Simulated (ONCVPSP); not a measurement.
# Building the ONCV potential for barium (PW91, scalar-relativistic).

ONCVPSP 4.0.1 input, shortened (lines: element, Z, core and valence counts, functional; n l f; lmax; l rc ep ncon nbas qcut; lloc lpopt rc5 dvloc0; l nproj debl; icmod fcfact rcfact), PW91, scalar-relativistic:

```
  Ba 56.00    9    4  -109134      upf
    1    0    2.00
    2    0    2.00
    2    1    6.00
    3    0    2.00
    3    1    6.00
    3    2   10.00
    4    0    2.00
    4    1    6.00
    4    2   10.00
    5    0    2.00
    5    1    6.00
    5    2    1.00
    6    0    1.00
    3
    0    2.35    0.00    4    8    5.40
    1    1.85    0.00    3    6    4.80
    2    4.00    0.00    3    7    4.30
    3    3.60    0.28    4    8    3.00
    4    1    1.50    0.00
    0    2    1.00
    1    1    1.80
    2    2    0.80
    3    3    0.80
    0    0.00    0.00
```

All-electron outer shells of the reference configuration (PW91, scalar-relativistic, ld1.x):

| shell | level (eV) | outermost node (bohr) | outermost maximum (bohr) |
| --- | --- | --- | --- |
| 4d | -88.44 | 0.32 | 0.70 |
| 5s | -32.47 | 0.80 | 1.47 |
| 5p | -17.62 | 0.86 | 1.67 |
| 6s | -2.81 | 1.98 | 4.26 |
| 5d | -1.38 | 1.00 | 2.58 |

Task: Does the generator finish with these settings?

Result: No. ONCVPSP 4.0.1 stopped with "ERROR pspot: first pseudo wave function has node, program will stop": the optimised pseudo-wave of the first projector has a node, so the radial equation cannot be inverted for a potential. It happened in the f channel.

Cost: the ONCVPSP run behind this lasted 2.1 s of wall time on one thread (processor not recorded).
